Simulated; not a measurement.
C2H8SSi2 can be A, `S[SiH]1C[SiH2]C1`, or B, `C[SiH]1[SiH2]CS1`.

Program: an electronic-structure code. Geometries: PBE0-D4/def2-TZVP. ΔE: electronic, gas phase. CCSD(T)/CBS is the MP2 limit (def2-TZVPP, def2-QZVPP) plus CCSD(T) − MP2 in def2-TZVPP, frozen cores. DFT in def2-TZVPP. B3LYP here is the variant with VWN-RPA as its local correlation; programs differ in this. Each species was taken in one conformer, which may not be the lowest.

Problem. Which isomer does CCSD(T)/CBS put lower? Give the gap. (Best estimate.)

Solution. Computed: A, by 43.7 kJ/mol.

Problem. Give E(B) − E(A) in kJ/mol with CCSD(T)/def2-TZVPP, HF/def2-TZVPP, B3LYP-D4, CCSD/def2-TZVPP, MP2/def2-TZVPP, ωB97M-V, PBE0-D4. (Best estimate.)

Solution. Computed: CCSD(T)/def2-TZVPP 44.5, HF/def2-TZVPP 47.1, B3LYP-D4 39.4, CCSD/def2-TZVPP 46.7, MP2/def2-TZVPP 49.8, ωB97M-V 50.0, PBE0-D4 37.8. None reverses the order clearly.

Largest T1 diagnostic: 0.012.

From PBE to PBE0 (25 % exact exchange), in def2-TZVPP and without D4, E(B) − E(A) moves by +5.2 kJ/mol.

Wall-clock times of runs on species here (13 atoms): PBE0-D4/def2-TZVPP single point (2 runs), 3.8 to 4.1 s each; CCSD(T)/def2-TZVPP single point (2 runs), 3.4 to 3.5 min each. They ran on 4 threads of Arm Neoverse V2 or Intel Xeon 6975P-C. The hosts were shared, and the program was a development build.
